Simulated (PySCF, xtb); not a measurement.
pent-4-yn-2-one (C5H6O), SMILES C#CCC(C)=O.

GFN2-xTB run with xtb at its own geometry gives an orbital gap of 3.92 eV and a dipole moment of 2.87 D.

Coordinates come from a r2SCAN-D4/def2-SVP optimisation. One conformer was computed; it need not be the lowest.

Problem. What does PBE0/def2-TZVP (PySCF) give? (An estimate is asked for; the answer gives what the named calculation found.)

Solution. gap 6.65 eV (levels -7.32 and -0.67 eV), dipole 2.41 D.
